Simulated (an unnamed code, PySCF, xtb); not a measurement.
Energy difference 2 R1 → P1, each structure at its B3LYP-D3(BJ)/def2-TZVP stationary point, reached from a drawn start (curvature not checked).
P1, H6N2 (SMILES N.N) (charge 0, multiplicity 1):
| atom | x (Å) | y (Å) | z (Å) |
|---|---|---|---|
| N | -1.5662 | 0.0546 | -0.1014 |
| H | -2.1636 | -0.7510 | -0.2476 |
| H | -2.0925 | 0.8744 | -0.3812 |
| H | -0.7723 | -0.0314 | -0.7290 |
| N | 1.5662 | -0.0546 | 0.1014 |
| H | 2.1636 | 0.7510 | 0.2476 |
| H | 2.0925 | -0.8744 | 0.3812 |
| H | 0.7723 | 0.0314 | 0.7290 |
R1: NH3 (SMILES N), charge 0, multiplicity 1.

P less R. No zero-point or thermal terms. One arrangement of each flexible species, with no search for the lowest. No counterpoise correction.

Cores are frozen in the correlated methods. CBS(a, b) extrapolates the correlation energy as X⁻³ and adds the Hartree–Fock energy of set b.

Programs: the unnamed code with Gaussian orbitals; PySCF for the D3/D4 terms; xtb for the GFN methods. All values are computed, each at the level named.

```
level                                  reaction energy (kcal/mol)
-------------------------------------  --------------------------
GFN1-xTB                                                    -1.80
SVWN5/def2-TZVPPD                                           -5.35
BLYP-D4/def2-TZVPPD                                         -3.05
PBE0-D3(BJ)/def2-TZVPPD                                     -3.33
B2PLYP/def2-TZVPPD                                          -2.66
MP2/aug-cc-pVTZ                                             -3.23
CCSD/aug-cc-pVQZ                                              [?]
CCSD(T)/aug-cc-pVDZ                                           [?]
CCSD(T)/CBS(aug-cc-pVTZ, aug-cc-pVQZ)                         [?]
```

Problem. Complete the blanks.

Solution. 
- CCSD/aug-cc-pVQZ, reaction energy (kcal/mol): -2.86
- CCSD(T)/aug-cc-pVDZ, reaction energy (kcal/mol): -3.34
- CCSD(T)/CBS(aug-cc-pVTZ, aug-cc-pVQZ), reaction energy (kcal/mol): -3.13
